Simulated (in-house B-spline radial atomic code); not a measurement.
Ionisation energies with and without relativity, with size and susceptibility from the Dirac run. Dirac energy differences include first-order Breit, QED and recoil terms. NIST's values go from ground level to ground level; the uncertainty of those that are theory runs from under 0.1 % in few-electron ions to several per cent in heavy many-electron ones. Computed with an all-electron radial atomic-structure program (B-spline basis): non-relativistic Hartree-Fock and Dirac-Hartree-Fock, averages of the configuration (point nuclei without relativity, finite nuclei with it).

| ion | configuration | configuration after | ionisation non-relativistic (eV) | ionisation Dirac Breit and QED (eV) | tabulated value (eV) | radius at density 0.001 (bohr) | diamagnetic susceptibility (10⁻⁶ cm³/mol) |
| --- | --- | --- | --- | --- | --- | --- | --- |
| S3+ | [Ne] 3s2 3p1 | [Ne] 3s2 | 46.47 | 46.46 | 47.222 | 3.116 | -8.3932 |
| Ce3+ | [Xe] 4f1 | [Kr] 4d10 5s2 5p6 | 38.79 | 34.98 | 36.906 | 3.469 | -30.53 |
| Sm3+ | [Xe] 4f5 | [Xe] 4f4 | 42.89 | 38.48 | 41.64 | 3.31 | -28.692 |
| Os3+ | [Xe] 4f14 5d5 | [Xe] 4f14 5d4 | 41.29 | 40.04 | 41 | 3.381 | -29.189 |
| Rn3+ | [Xe] 4f14 5d10 6s2 6p3 | [Xe] 4f14 5d10 6s2 6p2 | 38.03 | 39.04 | 36.9 | 3.802 | -38.722 |

Cost: 20 timed runs behind this took 0.03 to 1.8 s of wall time each (median 0.42 s), on one thread (processor not recorded).
